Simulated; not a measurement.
Values are calculated unless marked as measured or tabulated.
The fermium ion Fm4+, configuration [Rn] 5f10 (the NIST ground configuration). Code: a radial shooting solver on a logarithmic mesh with Libxc functionals. Model: Dirac Kohn-Sham, Slater X-alpha with alpha = 0.667, spin-unpolarised, spherical densities, finite nucleus; open shells are shared between the two j in proportion to 2j + 1; Fermi nuclear charge, rms radius 5.89 fm (estimated from 0.836 A^(1/3) + 0.57 fm).

Normalised radial functions P(r) = r R(r) (large component), r in bohr:

r           6s1/2    6p1/2    6p3/2
0.002171   0.1331   0.0372   0.0070
0.002895   0.1458   0.0484   0.0115
0.003893   0.1528   0.0639   0.0190
0.005192   0.1490   0.0836   0.0303
0.006981   0.1282   0.1095   0.0478
0.00931    0.0853   0.1396   0.0721
0.01252    0.0143   0.1723   0.1049
0.0167    -0.0763   0.1978   0.1415
0.02245   -0.1707   0.2018   0.1738
0.02994   -0.2233   0.1622   0.1809
0.04025   -0.1823   0.0575   0.1358
0.05368   -0.0220  -0.0990   0.0229
0.07218    0.2056  -0.2486  -0.1390
0.09627    0.3135  -0.2604  -0.2456
0.1294     0.1252  -0.0438  -0.1682
0.1726    -0.2635   0.2770   0.1037
0.2321    -0.4194   0.3677   0.3381
0.3096    -0.0133   0.0057   0.1993
0.4162     0.5526  -0.4885  -0.2680
0.5551     0.4509  -0.4524  -0.5027
0.7463    -0.3709   0.2268  -0.1145
0.9954    -1.0293   0.8857   0.5618
1.338     -0.9965   1.0038   0.9426
1.785     -0.5538   0.6669   0.8120
2.4       -0.1766   0.2702   0.4300
3.201     -0.0314   0.0654   0.1401
4.303     -0.0024   0.0075   0.0234

6s1/2: eigenvalue -103.16 eV, 5 radial nodes at r = 0.0132, 0.0553, 0.143, 0.311, 0.662 bohr, <r> = 1.23 bohr, 90 % of the charge inside 1.74 bohr. 6p1/2: eigenvalue -79.050 eV, 4 radial nodes at r = 0.0451, 0.135, 0.311, 0.687 bohr, <r> = 1.35 bohr, 90 % of the charge inside 1.93 bohr. 6p3/2: eigenvalue -62.280 eV, 4 radial nodes at r = 0.0561, 0.157, 0.354, 0.785 bohr, <r> = 1.57 bohr, 90 % of the charge inside 2.25 bohr.

Cost: the run behind this needed 0.25 s of wall time on one thread (processor not recorded).
